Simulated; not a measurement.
Ta I, 73 electrons, occupied as [Xe] 4f14 5d3 6s2 (the NIST ground configuration). Calculated with a radial shooting solver on a logarithmic mesh with Libxc functionals: Dirac Kohn-Sham, PBEsol, spin-unpolarised, spherical densities, point nucleus; open shells fill j = l - 1/2 first.

Spin-orbit splittings of the eigenvalues, e(l+1/2) - e(l-1/2), with zeta = 2 splitting/(2l+1) and mean radii in bohr:

| shell | occ. | splitting (eV) | zeta (eV) | <r> j=l-1/2 | <r> j=l+1/2 |
|---|---|---|---|---|---|
| 2p | 6 | 1270 | 846.4 | 0.06488 | 0.07272 |
| 3p | 6 | 273.3 | 182.2 | 0.1943 | 0.2089 |
| 3d | 10 | 59.54 | 23.81 | 0.1830 | 0.1875 |
| 4p | 6 | 63.02 | 42.01 | 0.4645 | 0.4977 |
| 4d | 10 | 11.57 | 4.630 | 0.5166 | 0.5281 |
| 4f | 14 | 1.982 | 0.5664 | 0.6343 | 0.6453 |
| 5p | 6 | 8.760 | 5.840 | 1.221 | 1.330 |
| 5d | 3 | 0.5740 | 0.2296 | 2.214 | 2.330 |

The run behind this took 0.22 s (wall time) on one thread (processor not recorded).
